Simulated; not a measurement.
Reactions of C3H7BO, SMILES `BC=C(C)O`.

Isolated molecules relaxed with PBE0-D4/def2-TZVP; ΔE leaves out vibrations. CBS: MP2 limit from def2 TZ/QZ plus the TZ coupled-cluster correction, frozen cores. This one scheme is used for every species, atoms too. Double bonds are as drawn, so ΔE can hold a change between cis and trans. DFT in def2-TZVPP. Open shells (•) are unrestricted, without spin–orbit coupling. Spin–orbit coupling would lower the free atoms: a little for B, C, O. For Br, V outer-core shells are correlated without core-valence functions, so the limit isn't a true one: a few kJ/mol of doubt a bond, and 10 to 20 or more in all where bonds break to atoms. Scalar relativity is left out up to krypton. One conformer a species, not always the lowest.

| reaction | HF/CBS(def2) (kJ/mol) | r2SCAN-D4 (kJ/mol) |
| --- | --- | --- |
| `B/C=C(\C)O` + `SBCl` → `CSBCl` + `B/C=C/O` | 15 | 19 |
| `B/C=C(\C)O` → `BC1(O)CC1` | 121 | 80 |
| `B/C=C(\C)O` + `BO[SiH2]Br` → `BO[SiH2]B` + `C/C(O)=C/Br` | 223 | 218 |
| `B/C=C(\C)O` + `[O]=[V]([OH])([OH])[OH]` → `C[O][V](=[O])([OH])[OH]` + `B/C=C/O` | 48 | 60 |
| `B/C=C(\C)O` + `NCS` → `BSCN` + `C=C(C)O` | -58 | -61 |
| `B/C=C(\C)O` → `CB1OC1C` | -81 | -101 |
| `B/C=C(\C)O` + `C[CH2][ZnH]` → `[BH2][Zn][CH2]C` + `C=C(C)O` | 68 | 83 |
| `B/C=C(\C)O` → `CC1CB1O` | -74 | -87 |
| `B/C=C(\C)O` → B• + 3 C• + 7 H• + O• | 3584 | 4839 |
| `B/C=C(\C)O` + `BNCC` → `BN(B)CC` + `C=C(C)O` | -64 | -43 |

(1) Give the CCSD(T)/CBS values in the same order. (Best estimate.)

Largest T1 diagnostic: 0.032, for `[O]=[V]([OH])([OH])[OH]`, so its coupled-cluster energy is less sure.

Results:

(1) The program gave: 18, 80, 212, 61, -64, -101, 68, -91, 4791, -58 kJ/mol.

Wall times of runs on species here (5 to 14 atoms): PBE0-D4/def2-TZVPP single point (19 runs), 0.85 to 3.7 s each on 2 to 4 threads, plus one NVIDIA H100 GPU for one of the runs; PBE0-D4/def2-TZVP vibrational analysis (15 runs), 26 s to 3.1 min each on 2 to 4 threads, plus one NVIDIA H100 GPU for one of the runs. They ran on various AMD EPYC and Arm Neoverse processors (where recorded). Some hosts and some GPUs were shared, and the program was a development build.
